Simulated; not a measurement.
Reactions of `[AlH2][I]`.

Calculated with an electronic-structure code (gas phase, PBE0-D4/def2-TZVP geometries, no zero-point term in ΔE). CBS: MP2 limit from def2 TZ/QZ plus the TZ coupled-cluster correction, frozen cores. Elements past krypton have def2 core potentials. For I outer-core shells are correlated without core-valence functions, which leaves a few kJ/mol of doubt a bond. Each species was taken in one conformer, which may not be the lowest. Close contacts that the SMILES don't draw, and that count in the energies: S···Al 2.50 Å in `[AlH2][O]CS[SiH3]`; H···Al 2.01 Å in `[AlH2][S][AlH][SiH3]`.

| reaction | MP2/CBS(def2) (kJ/mol) | CCSD/CBS(def2) (kJ/mol) |
| --- | --- | --- |
| `[AlH2][I]` + `C[SiH2]BN` → `C[SiH2]B[NH][AlH2]` + HI | 94 | 90 |
| `[AlH2][I]` + `O=CO[SiH3]` → `O=[C]([AlH2])O[SiH3]` + HI | 177 | 171 |
| `[AlH2][I]` + `[SiH3]B[SiH3]` → `[AlH2][B]([SiH3])[SiH3]` + HI | 171 | 161 |
| `[AlH2][I]` + `C=CC` → `C/C=[CH]/[AlH2]` + HI | 155 | 151 |
| `[AlH2][I]` + `OCS[SiH3]` → `[AlH2][O]CS[SiH3]` + HI | 3 | 4 |
| `[AlH2][I]` + `[SiH3][AlH][SH]` → `[AlH2][S][AlH][SiH3]` + HI | 32 | 36 |

Give the CCSD(T)/CBS values in the same order. (An estimate is asked.)

The program gave: 88, 167, 158, 149, -1, 30 kJ/mol.

Largest T1 diagnostic: 0.016, for `O=[C]([AlH2])O[SiH3]`.

Wall-clock times of runs on species here (2 to 14 atoms): PBE0-D4/def2-TZVP relaxation (14 runs), 2 s to 2.3 min each; PBE0-D4/def2-TZVP vibrational analysis (10 runs), 3.6 s to 4.4 min each. They ran on 2 to 4 threads of various Arm Neoverse and Intel Xeon processors (where recorded). Some hosts were shared, and the program was a development build.
